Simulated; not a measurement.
C$_{2}$H$_{5}$InOS (`O/C=[C](\S)[InH2]`). Total charge 0; spin multiplicity 1. In: def2 effective core potential.

Z-matrix (Å, degrees):
```
C
C 1 1.349
O 1 1.330 2 126.6
H 1 1.087 2 121.7 3 -179.9
In 2 2.124 1 119.9 3 -178.6
S 2 1.783 1 115.4 3 -4.0
H 3 0.977 1 106.2 2 -0.1
H 5 1.726 2 115.9 1 -1.8
H 5 1.717 2 119.6 1 178.9
H 6 1.345 2 98.8 1 103.1
```

Q: List the harmonic frequencies (cm⁻¹, unscaled) at PBE0-D4/def2-TZVP. (Best estimate.)

A: Computed: 128, 133, 173, 184, 206, 313, 372, 425, 525, 579, 626, 740, 902, 917, 975, 1193, 1302, 1385, 1627, 1807, 1838, 2674, 3180, 3572.

Q: Is this a minimum?

A: Yes, all 24 modes are real.

Q: Give the ideal-gas thermochemistry at 298.15 K and 1 bar (rigid rotor, harmonic oscillator; point group C1, symmetry number 1).

A: Zero-point energy 154.2 kJ/mol; H(298) − E = 177.0 kJ/mol; entropy 371.5 J/(mol·K), of which translation 174.4, rotation 121.1, vibration 76.0; G(298) − E = 66.3 kJ/mol.

Q: Rotational constants (cm⁻¹)?

A: 0.1326, 0.03457, 0.02757.

Wall times of runs on this molecule (10 atoms): PBE0-D4/def2-TZVP relaxation, 92 s; PBE0-D4/def2-TZVP vibrational analysis, 3.5 min. They ran on 4 threads of Intel Xeon Platinum 8259CL. The hosts were shared with other jobs. The program was a development build.
